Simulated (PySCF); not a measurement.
PySCF job for Al(H)2(Cl)(MeCN) (C₂H₅AlClN), SMILES CC#N.[AlH2][Cl] (of its parts, which are bonded in the computed structure), neutral, multiplicity 1, B3LYP-D3(BJ)/def2-SVP. The structure is a stationary point at B3LYP-D3(BJ)/def2-SVP. The structure was generated by enumeration; whether it is a known compound was not checked.

```python
import numpy as np
from pyscf import gto, scf, dft, df
from pyscf.hessian import thermo

mol = gto.M(
    atom='''
    Al    1.05974281   -1.00920332   -0.09442611
    H     1.56682277   -1.45864178    1.34098207
    H     2.08833372   -0.66721027   -1.25398097
    Cl   -0.80259604   -1.88608520   -0.73612229
    C    -0.62499889    3.20832656    0.85170252
    C    -0.06170023    1.90122880    0.56703434
    N     0.37776957    0.86075925    0.33856409
    H    -1.71244990    3.18428034    0.68425896
    H    -0.17338161    3.96161015    0.18883453
    H    -0.42604096    3.48040646    1.89915418
    ''',
    basis='def2-SVP',
    charge=0,
    spin=0,
    max_memory=1600,
    verbose=3,
)
mf = dft.RKS(mol, xc='b3lyp').density_fit(auxbasis='def2-universal-jkfit')
mf.disp = 'd3bj'
mf.grids.level = 3
mf.conv_tol = 1e-11
mf.max_cycle = 100
mf.kernel()

# [left out here: the lines that compute and print the analytic Hessian (its translational invariance restored by hand, since the grid's response is missing), thermochemistry and intensities]
```

Program output:

```
converged SCF energy = -836.400623273852

WARN: DFTD3 does not support analytical Hessian, using finite difference


WARN: Mole.unit (angstrom) is changed to Bohr

Mode                                 0                   1                   2
Irrep
Freq [cm^-1]                       14.9078             48.6727             96.6422
Reduced mass [au]                   1.0397              5.7623              3.2589
Force const [Dyne/A]                0.0001              0.0080              0.0179
Char temp [K]                      21.4490             70.0291            139.0466
Normal mode                   x     y     z       x     y     z       x     y     z
       0  Al                -0.00 -0.01  0.02   -0.04  0.03  0.00    0.01  0.01 -0.05
       1   H                -0.04 -0.01  0.03   -0.04  0.08  0.02    0.16 -0.14 -0.15
       2   H                 0.02 -0.01  0.04   -0.04  0.08  0.02   -0.11  0.22 -0.10
       3  Cl                 0.00  0.01 -0.02    0.03 -0.09 -0.02    0.00  0.00 -0.00
       4   C                 0.00  0.00 -0.01    0.10  0.09  0.05    0.02  0.03 -0.10
       5   C                -0.00 -0.00  0.00   -0.02  0.05  0.01   -0.01 -0.02  0.07
       6   N                -0.00 -0.00  0.01   -0.10  0.02 -0.01   -0.03 -0.05  0.17
       7   H                -0.08 -0.15  0.53    0.10  0.19  0.08    0.03  0.05 -0.15
       8   H                -0.40 -0.10 -0.39    0.15  0.06  0.05    0.08 -0.07 -0.18
       9   H                 0.48  0.25 -0.16    0.15  0.05  0.05   -0.02  0.16 -0.13
Mode                                 3                   4                   5
Irrep
Freq [cm^-1]                      188.2127            315.3177            388.2930
Reduced mass [au]                   6.9708              7.9235              2.5352
Force const [Dyne/A]                0.1455              0.4642              0.2252
Char temp [K]                     270.7961            453.6720            558.6672
Normal mode                   x     y     z       x     y     z       x     y     z
       0  Al                 0.05 -0.00  0.01    0.06 -0.13 -0.03    0.00  0.01 -0.02
       1   H                 0.06  0.02  0.01    0.05 -0.12 -0.02   -0.14  0.22  0.10
       2   H                 0.06  0.02  0.02    0.05 -0.12 -0.03    0.12 -0.26  0.01
       3  Cl                 0.02  0.07  0.02   -0.00  0.00  0.00   -0.00 -0.00  0.00
       4   C                 0.07 -0.02  0.01   -0.04  0.10  0.02    0.01  0.01 -0.03
       5   C                -0.10 -0.07 -0.04   -0.06  0.07  0.01   -0.04 -0.06  0.19
       6   N                -0.14 -0.09 -0.05   -0.03  0.08  0.02    0.02  0.03 -0.09
       7   H                 0.06  0.14  0.05   -0.04  0.15  0.04    0.02  0.05 -0.13
       8   H                 0.14 -0.06  0.01   -0.02  0.09  0.03    0.12 -0.19 -0.18
       9   H                 0.15 -0.07  0.01   -0.02  0.09  0.02   -0.07  0.26 -0.08
Mode                                 6                   7                   8
Irrep
Freq [cm^-1]                      419.4412            486.5269            527.4160
Reduced mass [au]                   4.2519             12.5592              1.3755
Force const [Dyne/A]                0.4407              1.7516              0.2254
Char temp [K]                     603.4825            700.0039            758.8342
Normal mode                   x     y     z       x     y     z       x     y     z
       0  Al                 0.00 -0.02 -0.01   -0.12 -0.05 -0.04    0.01  0.02 -0.07
       1   H                 0.01  0.03  0.01   -0.12 -0.08 -0.04   -0.57  0.03  0.15
       2   H                 0.01  0.03  0.01   -0.12 -0.08 -0.05    0.48 -0.17  0.30
       3  Cl                 0.01  0.01  0.01    0.10  0.04  0.03   -0.00 -0.01  0.02
       4   C                -0.02 -0.00 -0.01    0.00 -0.00 -0.00    0.00  0.00 -0.00
       5   C                 0.18  0.07  0.05   -0.01 -0.01 -0.00    0.01  0.01 -0.04
       6   N                -0.14 -0.05 -0.04    0.02  0.00  0.00   -0.02 -0.02  0.08
       7   H                -0.01 -0.29 -0.09   -0.00  0.02  0.01   -0.00 -0.01  0.02
       8   H                -0.17  0.08 -0.01    0.01 -0.01  0.00   -0.03  0.05  0.03
       9   H                -0.18  0.10 -0.00    0.01 -0.01 -0.00    0.02 -0.06  0.01
Mode                                 9                  10                  11
Irrep
Freq [cm^-1]                      536.9416            714.1460            791.0942
Reduced mass [au]                   1.1493              1.0999              1.0724
Force const [Dyne/A]                0.1952              0.3305              0.3954
Char temp [K]                     772.5394           1027.4970           1138.2084
Normal mode                   x     y     z       x     y     z       x     y     z
       0  Al                 0.00  0.00 -0.00    0.00 -0.05 -0.01    0.04  0.01  0.01
       1   H                 0.17  0.62  0.13   -0.16  0.60  0.25   -0.63 -0.21  0.16
       2   H                -0.14 -0.57 -0.29   -0.12  0.66  0.08   -0.50 -0.02 -0.46
       3  Cl                 0.00  0.00 -0.01   -0.00  0.01  0.00    0.00 -0.00 -0.00
       4   C                 0.00  0.00 -0.00    0.00 -0.01 -0.00    0.00 -0.00 -0.00
       5   C                 0.01  0.01 -0.04   -0.00 -0.01 -0.00    0.00  0.00  0.00
       6   N                -0.02 -0.02  0.08    0.02  0.00  0.01   -0.01 -0.00 -0.00
       7   H                -0.00 -0.01  0.02    0.00  0.00  0.00    0.00 -0.01 -0.00
       8   H                -0.03  0.04  0.03    0.00 -0.01 -0.00   -0.00 -0.00 -0.00
       9   H                 0.02 -0.05  0.01    0.01 -0.01 -0.00   -0.00 -0.00  0.00
Mode                                12                  13                  14
Irrep
Freq [cm^-1]                      972.2124           1037.2446           1038.6567
Reduced mass [au]                   4.3045              1.4806              1.4776
Force const [Dyne/A]                2.3972              0.9385              0.9392
Char temp [K]                    1398.7972           1492.3640           1494.3958
Normal mode                   x     y     z       x     y     z       x     y     z
       0  Al                 0.00 -0.01 -0.00    0.00 -0.00 -0.00   -0.00 -0.00 -0.00
       1   H                 0.01 -0.02 -0.01    0.00 -0.00 -0.00   -0.00 -0.00 -0.00
       2   H                 0.01 -0.02  0.00    0.00 -0.00  0.00    0.00  0.00  0.00
       3  Cl                -0.00 -0.00 -0.00    0.00  0.00  0.00   -0.00 -0.00  0.00
       4   C                 0.07 -0.17 -0.04    0.12  0.05  0.03   -0.02 -0.03  0.13
       5   C                -0.04  0.09  0.02   -0.10 -0.04 -0.02    0.01  0.03 -0.10
       6   N                -0.06  0.13  0.03    0.02  0.01  0.00   -0.00 -0.01  0.02
       7   H                 0.08 -0.22 -0.05    0.15 -0.54 -0.12    0.05  0.07 -0.30
       8   H                 0.10 -0.20 -0.06   -0.34  0.21 -0.09    0.11 -0.44 -0.26
       9   H                 0.10 -0.21 -0.03   -0.36  0.13  0.09   -0.09  0.52 -0.01
Mode                                15                  16                  17
Irrep
Freq [cm^-1]                     1383.2677           1430.8473           1430.9139
Reduced mass [au]                   1.2700              1.0366              1.0367
Force const [Dyne/A]                1.4317              1.2504              1.2506
Char temp [K]                    1990.2142           2058.6707           2058.7665
Normal mode                   x     y     z       x     y     z       x     y     z
       0  Al                 0.00  0.00  0.00    0.00  0.00 -0.00    0.00  0.00  0.00
       1   H                 0.00 -0.00 -0.00   -0.00 -0.00  0.00   -0.00  0.00  0.00
       2   H                -0.00 -0.01  0.00    0.00  0.00 -0.00   -0.00 -0.00 -0.00
       3  Cl                -0.00 -0.00 -0.00    0.00 -0.00  0.00    0.00 -0.00 -0.00
       4   C                 0.05 -0.12 -0.03   -0.03 -0.02  0.03   -0.03 -0.01 -0.03
       5   C                -0.00  0.00  0.00   -0.02 -0.01  0.02   -0.02 -0.00 -0.02
       6   N                -0.01  0.01  0.00    0.00  0.00 -0.00    0.00  0.00  0.00
       7   H                 0.01  0.49  0.14    0.08 -0.07 -0.60   -0.06 -0.43  0.26
       8   H                -0.31  0.32  0.23   -0.22  0.29  0.23    0.50  0.10  0.45
       9   H                -0.26  0.42 -0.11    0.61  0.11 -0.13    0.07  0.46 -0.16
Mode                                18                  19                  20
Irrep
Freq [cm^-1]                     1911.8174           1920.2509           2436.3371
Reduced mass [au]                   1.0607              1.0233             12.6213
Force const [Dyne/A]                2.2841              2.2232             44.1396
Char temp [K]                    2750.6796           2762.8136           3505.3467
Normal mode                   x     y     z       x     y     z       x     y     z
       0  Al                 0.01  0.01 -0.04   -0.02  0.00 -0.00    0.00 -0.00 -0.00
       1   H                 0.23 -0.20  0.62    0.21 -0.20  0.63    0.00 -0.01  0.01
       2   H                -0.45 -0.14  0.50    0.44  0.15 -0.52    0.01 -0.00 -0.01
       3  Cl                 0.00  0.00 -0.00   -0.00 -0.00 -0.00   -0.00 -0.00 -0.00
       4   C                 0.00  0.00 -0.00    0.00 -0.00 -0.00   -0.01  0.02  0.01
       5   C                 0.00  0.00 -0.00   -0.00  0.00  0.00    0.08 -0.20 -0.04
       6   N                 0.00  0.00 -0.00    0.00 -0.00 -0.00   -0.06  0.15  0.03
       7   H                 0.00  0.00 -0.00   -0.00  0.00  0.00   -0.00  0.01  0.00
       8   H                -0.00 -0.00 -0.00   -0.00  0.00  0.00   -0.01  0.01  0.01
       9   H                 0.00  0.00 -0.00   -0.00  0.00 -0.00   -0.01  0.01 -0.00
Mode                                21                  22                  23
Irrep
Freq [cm^-1]                     3048.5167           3146.6543           3147.2619
Reduced mass [au]                   1.0343              1.1051              1.1052
Force const [Dyne/A]                5.6636              6.4467              6.4501
Char temp [K]                    4386.1368           4527.3349           4528.2092
Normal mode                   x     y     z       x     y     z       x     y     z
       0  Al                 0.00 -0.00 -0.00    0.00  0.00  0.00    0.00  0.00 -0.00
       1   H                -0.00  0.00 -0.00   -0.00 -0.00 -0.00    0.00 -0.00  0.00
       2   H                -0.00  0.00  0.00   -0.00 -0.00  0.00   -0.00 -0.00  0.00
       3  Cl                 0.00  0.00  0.00   -0.00 -0.00 -0.00   -0.00 -0.00  0.00
       4   C                 0.02 -0.04 -0.01   -0.08 -0.03 -0.02   -0.01 -0.02  0.09
       5   C                 0.00 -0.00 -0.00   -0.00  0.00 -0.00   -0.00 -0.00  0.00
       6   N                -0.00  0.00  0.00   -0.00 -0.00 -0.00   -0.00 -0.00  0.00
       7   H                -0.56 -0.01 -0.09    0.76  0.01  0.12   -0.04 -0.00  0.01
       8   H                 0.23  0.39 -0.34    0.17  0.29 -0.26    0.27  0.45 -0.38
       9   H                 0.10  0.14  0.54    0.05  0.08  0.34   -0.13 -0.18 -0.65
temperature 298.1500 [K]
pressure 101325.00 [Pa]
Rotational constants [GHz] 6.50495 1.23515 1.06191
Symmetry number 1
Zero-point energy (ZPE) 0.06249 [Eh]   164077.363 [J/mol]
                           tot       elec      trans        rot        vib
Entropy [J/mol/K]       383.558      0.000    166.848    117.250     99.460
Cv [J/mol/K]            103.881      0.000     12.472     12.472     78.937
Cp [J/mol/K]            112.195      0.000     20.786     12.472     78.937
Internal energy [J/mol]                      3718.434   3718.434 177295.598
Internal energy [Eh]   -836.33026  -836.40062
Enthalpy [J/mol]                             6197.391   3718.434 177295.598
Enthalpy [Eh]          -836.32932
Gibbs free energy [J/mol]                  -43548.306 -31239.603 147641.502
Gibbs free energy [Eh] -836.37287
static polarisability / bohr^3: [[ 5.6788e+01 -6.3170e+00 -5.8000e-02]
 [-6.3460e+00  7.4277e+01  6.8640e+00]
 [-5.6000e-02  6.8330e+00  4.9596e+01]]
largest difference of analytic and finite-field dipole derivatives / e: 0.007382235794595293
mode   freq/cm-1   IR/(km/mol)   Raman/(A^4/amu)   depolarisation
   1       14.91         0.012             0.032            0.749
   2       48.67         2.759             2.377            0.743
   3       96.64         0.131             0.980            0.750
   4      188.21         3.248             0.012            0.439
   5      315.32        23.754             4.407            0.454
   6      388.29         2.986             4.123            0.750
   7      419.44         5.372             2.764            0.750
   8      486.53        42.429             7.882            0.266
   9      527.42        95.255             5.232            0.750
  10      536.94         0.031             8.855            0.750
  11      714.15       472.277            16.500            0.643
  12      791.09       299.756            18.892            0.732
  13      972.21         3.613            16.319            0.214
  14     1037.24         6.624             1.481            0.746
  15     1038.66         6.758             0.699            0.748
  16     1383.27         2.334            29.317            0.479
  17     1430.85        14.879            14.128            0.749
  18     1430.91        14.861            14.112            0.748
  19     1911.82       293.802            63.763            0.750
  20     1920.25       135.405           233.034            0.047
  21     2436.34        59.912           386.953            0.293
  22     3048.52         1.558           220.902            0.030
  23     3146.65         3.984            76.101            0.746
  24     3147.26         3.341            84.479            0.750
max |gradient| / (hartree/bohr): 4.030322327979112e-05
APT charges: [ 1.4729 -0.4301 -0.4301 -0.6311 -0.0401  0.2912 -0.4509  0.0747  0.0717
  0.0719]
```

Self-consistency was reached.

Cost: about 5 core-minutes (a rough figure).
